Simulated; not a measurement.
Calculated with an electronic-structure code (gas phase, PBE0-D4/def2-TZVP geometries, no zero-point term in ΔE). CCSD(T)/CBS is the MP2 limit (def2-TZVPP, def2-QZVPP) plus CCSD(T) − MP2 in def2-TZVPP, frozen cores. DFT in def2-TZVPP. For Ga outer-core shells are correlated without core-valence functions, which leaves a few kJ/mol of doubt a bond. Scalar relativity is left out up to krypton. One conformer a species, not always the lowest.

`[F][Ga]([SiH3])[Cl]` + `O=[CH][AlH][OH]` → `O=[CH][Al]([OH])[SiH3]` + `[F][GaH][Cl]`  (formal exchange of groups at the Si–Ga bond)

Problem. Is it downhill or uphill in electronic energy at CCSD(T)/CBS, and by how much? (Best estimate.)

Solution. The program gave: Uphill: ΔE = +0.24 eV.

Problem. What do these levels give: LDA (SPW92), BLYP, r2SCAN, LC-ωPBE, SCS-MP2/def2-TZVPP, MP2/def2-QZVPP? (An estimate is asked.)

Solution. The program gave: LDA (SPW92) 0.18, BLYP 0.28, r2SCAN 0.22, LC-ωPBE 0.19, SCS-MP2/def2-TZVPP 0.24, MP2/def2-QZVPP 0.25 eV.

Largest T1 diagnostic among the species: 0.016.

Leaving LDA and LC-ωPBE aside and taking each functional with its dispersion term where it has one, the values, not all of them listed here, spread over 0.08 eV, from HSE06-D4 to BLYP-D4.

Wall times of runs on species here (4 to 10 atoms): BLYP-D4/def2-TZVPP single point (4 runs), 1.1 to 2.3 s each; PBE0-D4/def2-TZVP vibrational analysis (4 runs), 40 s to 2.1 min each. They ran on 2 to 4 threads of Arm Neoverse V1 (where recorded). Some hosts were shared, and the program was a development build.
